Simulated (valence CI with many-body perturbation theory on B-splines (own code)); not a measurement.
Cn⁷⁸⁺: electric-dipole lines

Computed by configuration interaction combined with many-body perturbation theory (CI+MBPT): six valence electrons over a frozen Dirac-Fock core [Ar] 3d10, a basis of 9 s, 9 p, 8 d, 6 f, 3 g, 1 h functions for each j, with the one-electron correlation potential Σ1, the two-electron term Σ2, the three-electron term Σ3, Breit, model QED; selected CI, second order for the rest, scaled by the run's own slope (own B-spline code, finite nucleus).

The last digits are not significant, and no measured levels were compared; by estimate large intervals hold to a few tenths of a per cent, small ones and those within an open d or f shell to about a per cent. Among the levels kept, up to 700 cm⁻¹ of a level comes from second order outside the variational space, and about a tenth of that is noise between levels of different J, which matters for small intervals. The start configuration was taken from a lighter ion of the sequence.

Lines 101 to 150 of 173 in falling wavelength, among levels below 89.502 Ry, chosen from the strongest by gf and those to the six lowest levels. Wavelengths and rates use the calculated energies. Electric multipoles are in the length gauge with retardation, E1 and E2 with the static RPA response of the core. Weak lines are less certain than strong ones. Lines between different terms over intervals too small for the method are left out, as are lines whose strength nearly cancels. The highest levels of a list are the least certain.

Levels are named by their leading jj configuration (3d3/2^4 stands for four electrons in 3d with j = 3/2), which in mixed levels can hold well under half, so a name can repeat and another be missing.

```tsv
λ vac (nm)	Upper	Lower	A (s⁻¹)	log gf	Branch %
3.131	(4s^2 4p1/2^2 4p3/2 4f7/2) J=5	(4s^2 4p1/2^2 4p3/2 4d5/2) J=4	8.98e+11	0.16	100.0
3.126	(4s^2 4p1/2^2 4p3/2 4f7/2) J=3	(4s^2 4p1/2^2 4p3/2 4d5/2) J=4	4.21e+09	-2.36	0.5
3.116	(4s^2 4p1/2^2 4d3/2 4f7/2) J=2	(4s^2 4p1/2^2 4d3/2 4d5/2) J=3	1.09e+10	-2.10	1.2
3.111	(4s^2 4p1/2^2 4p3/2 4f7/2) J=4	(4s^2 4p1/2^2 4p3/2 4d5/2) J=4	1.86e+11	-0.62	23.5
3.089	(4s^2 4p1/2^2 4p3/2 4f7/2) J=2	(4s^2 4p1/2^2 4p3/2 4d5/2) J=2	2.82e+11	-0.69	35.5
2.846	(4s^2 4p1/2 4p3/2^3) J=1	(4s^2 4p1/2^2 4p3/2 4d5/2) J=1	1.68e+08	-4.21	0.9
2.799	(4s^2 4p1/2 4p3/2^3) J=2	(4s^2 4p1/2^2 4p3/2 4d5/2) J=1	9.91e+07	-4.24	0.2
2.753	(4s^2 4p1/2 4p3/2^3) J=2	(4s^2 4p1/2^2 4p3/2 4d5/2) J=3	6.10e+08	-3.46	1.4
2.693	(4s^2 4p1/2 4p3/2^3) J=1	(4s^2 4p1/2^2 4p3/2 4d5/2) J=2	1.92e+08	-4.20	1.1
2.651	(4s^2 4p1/2 4p3/2^3) J=2	(4s^2 4p1/2^2 4p3/2 4d5/2) J=2	2.23e+08	-3.93	0.5
2.627	(4s^2 4p1/2^2 4d5/2^2) J=2	(4s^2 4p1/2^2 4p3/2 4d5/2) J=1	1.36e+12	-0.15	30.0
2.618	(4s^2 4p1/2^2 4d3/2 4d5/2) J=3	(4s^2 4p1/2^2 4p3/2 4d3/2) J=3	5.36e+11	-0.41	38.7
2.611	(4s^2 4p1/2^2 4d5/2^2) J=4	(4s^2 4p1/2^2 4p3/2 4d5/2) J=3	3.71e+12	0.53	78.3
2.603	(4s^2 4p1/2^2 4d3/2 4d5/2) J=4	(4s^2 4p1/2^2 4p3/2 4d3/2) J=3	4.31e+11	-0.40	82.3
2.589	(4s^2 4p1/2^2 4p3/2 4d5/2) J=2	(4s^2 4p1/2^2 4p3/2^2) J=2	1.42e+12	-0.15	100.0
2.587	(4s^2 4p1/2^2 4d5/2^2) J=2	(4s^2 4p1/2^2 4p3/2 4d5/2) J=3	5.31e+11	-0.57	11.7
2.577	(4s^2 4p1/2^2 4d3/2 4d5/2) J=3	(4s^2 4p1/2^2 4p3/2 4d3/2) J=2	7.72e+11	-0.27	55.8
2.576	(4s^2 4p1/2^2 4d3/2 4d5/2) J=2	(4s^2 4p1/2^2 4p3/2 4d3/2) J=3	3.41e+10	-1.77	1.8
2.575	(4s^2 4p1/2^2 4d3/2 4d5/2) J=2	(4s^2 4p1/2^2 4p3/2 4d3/2) J=1	6.86e+11	-0.47	36.8
2.545	(4s^2 4p1/2^2 4d3/2 4d5/2) J=1	(4s^2 4p1/2^2 4p3/2 4d3/2) J=1	1.03e+12	-0.52	44.3
2.544	(4s^2 4p1/2^2 4d5/2^2) J=0	(4s^2 4p1/2^2 4p3/2 4d5/2) J=1	4.53e+12	-0.36	100.0
2.543	(4s^2 4p1/2^2 4p3/2 4d5/2) J=1	(4s^2 4p1/2^2 4p3/2^2) J=0	2.20e+12	-0.19	90.0
2.536	(4s^2 4p1/2^2 4d3/2 4d5/2) J=1	(4s^2 4p1/2^2 4p3/2 4d3/2) J=0	1.09e+12	-0.50	46.9
2.536	(4s^2 4p1/2^2 4d3/2 4d5/2) J=2	(4s^2 4p1/2^2 4p3/2 4d3/2) J=2	1.10e+12	-0.28	58.9
2.507	(4s^2 4p1/2^2 4d3/2 4d5/2) J=1	(4s^2 4p1/2^2 4p3/2 4d3/2) J=2	1.27e+11	-1.44	5.5
2.499	(4s^2 4p1/2^2 4p3/2 4d5/2) J=3	(4s^2 4p1/2^2 4p3/2^2) J=2	3.86e+12	0.40	100.0
2.496	(4s^2 4p1/2^2 4d5/2^2) J=2	(4s^2 4p1/2^2 4p3/2 4d5/2) J=2	2.65e+12	0.09	58.2
2.475	(4s^2 4p1/2^2 4p3/2 4f5/2) J=3	(4s^2 4p1/2^2 4p3/2 4d3/2) J=3	9.63e+10	-1.21	3.7
2.473	(4s^2 4p1/2^2 4d5/2^2) J=4	(4s^2 4p1/2^2 4p3/2 4d5/2) J=4	1.02e+12	-0.07	21.6
2.471	(4s^2 4p1/2^2 4d3/2 4f5/2) J=2	(4s^2 4p1/2^2 4d3/2^2) J=2	1.08e+12	-0.30	90.1
2.463	(4s^2 4p1/2^2 4p3/2 4d5/2) J=1	(4s^2 4p1/2^2 4p3/2^2) J=2	2.43e+11	-1.18	9.9
2.451	(4s^2 4p1/2^2 4p3/2 4f5/2) J=2	(4s^2 4p1/2^2 4p3/2 4d3/2) J=3	7.35e+10	-1.48	3.5
2.449	(4s^2 4p1/2^2 4p3/2 4f5/2) J=2	(4s^2 4p1/2^2 4p3/2 4d3/2) J=1	1.76e+12	-0.10	83.7
2.440	(4s^2 4p1/2^2 4d3/2 4f5/2) J=1	(4s^2 4p1/2^2 4d3/2^2) J=0	1.69e+12	-0.34	82.4
2.438	(4s^2 4p1/2^2 4p3/2 4f5/2) J=3	(4s^2 4p1/2^2 4p3/2 4d3/2) J=2	2.46e+12	0.19	95.3
2.434	(4s^2 4p1/2^2 4p3/2 4f5/2) J=1	(4s^2 4p1/2^2 4p3/2 4d3/2) J=1	7.45e+11	-0.70	42.7
2.426	(4s^2 4p1/2^2 4p3/2 4f5/2) J=1	(4s^2 4p1/2^2 4p3/2 4d3/2) J=0	8.80e+11	-0.63	50.5
2.414	(4s^2 4p1/2^2 4p3/2 4f5/2) J=2	(4s^2 4p1/2^2 4p3/2 4d3/2) J=2	2.26e+11	-1.01	10.8
2.409	(4s^2 4p1/2^2 4d3/2 4f5/2) J=3	(4s^2 4p1/2^2 4d3/2^2) J=2	2.87e+12	0.24	95.5
2.400	(4s^2 4p1/2^2 4p3/2 4f5/2) J=1	(4s^2 4p1/2^2 4p3/2 4d3/2) J=2	9.38e+10	-1.61	5.4
2.396	(4s^2 4p1/2^2 4p3/2 4f5/2) J=4	(4s^2 4p1/2^2 4p3/2 4d3/2) J=3	3.88e+12	0.48	100.0
2.360	(4s^2 4p1/2^2 4d3/2 4f5/2) J=1	(4s^2 4p1/2^2 4d3/2^2) J=2	2.13e+11	-1.27	10.4
2.232	(4s 4p1/2^2 4p3/2^3) J=2	(4s^2 4p1/2^2 4d3/2^2) J=2	8.38e+08	-3.50	0.0
2.215	(4s^2 4p1/2^2 4p3/2 4f7/2) J=3	(4s^2 4p1/2^2 4p3/2 4d3/2) J=3	2.86e+09	-2.83	0.4
2.214	(4s 4p1/2^2 4p3/2^3) J=1	(4s^2 4p1/2^2 4d3/2^2) J=0	2.06e+09	-3.34	0.0
2.207	(4s^2 4p1/2^2 4p3/2 4f7/2) J=4	(4s^2 4p1/2^2 4p3/2 4d3/2) J=3	2.00e+11	-0.88	25.2
2.186	(4s^2 4p1/2^2 4d3/2 4f7/2) J=3	(4s^2 4p1/2^2 4d3/2^2) J=2	8.46e+09	-2.37	1.0
2.185	(4s^2 4p1/2^2 4p3/2 4f7/2) J=3	(4s^2 4p1/2^2 4p3/2 4d3/2) J=2	9.84e+09	-2.31	1.2
2.161	(4s^2 4p1/2^2 4p3/2 4f7/2) J=2	(4s^2 4p1/2^2 4p3/2 4d3/2) J=3	3.73e+09	-2.88	0.5
2.160	(4s^2 4p1/2^2 4p3/2 4f7/2) J=2	(4s^2 4p1/2^2 4p3/2 4d3/2) J=1	8.05e+09	-2.55	1.0
```

Timing: the calculation behind this needed 9.9 min on one thread of Intel Xeon at 2.3 GHz. The host was shared, so the time is rough.
